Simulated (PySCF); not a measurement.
## Zero-point energy and free energy from harmonic frequencies

System: nitrogen trifluoride (F₃N), singlet, at the geometry optimised at the base level. Level: HF/STO-3G, frequencies in PySCF. Sums are taken with unrounded values, so a last digit can differ.

Electronic energy -347.754691 Eh; harmonic frequencies (cm⁻¹, unscaled): 503, 503, 651, 1318, 1447, 1447. At 298.15 K and 1 atm the ideal-gas enthalpy is -347.736943 Eh and the entropy 62.00 cal/(mol K).

**Question.** Work out the zero-point energy, the thermal part of the enthalpy and the Gibbs energy.

**Answer.** The frequencies add up to 5869 cm⁻¹; half of that over 219474.6 cm⁻¹/Eh is 0.01337 Eh = 8.39 kcal/mol (the program: 8.39). H - E - ZPE = 2.75 kcal/mol comes from translation, rotation, pV and thermally filled vibrations (RT = 0.592 kcal/mol). TS = 298.15 × 62.00/1000 = 18.48 kcal/mol = 0.02946 Eh, so G = H - TS = -347.76640 Eh.
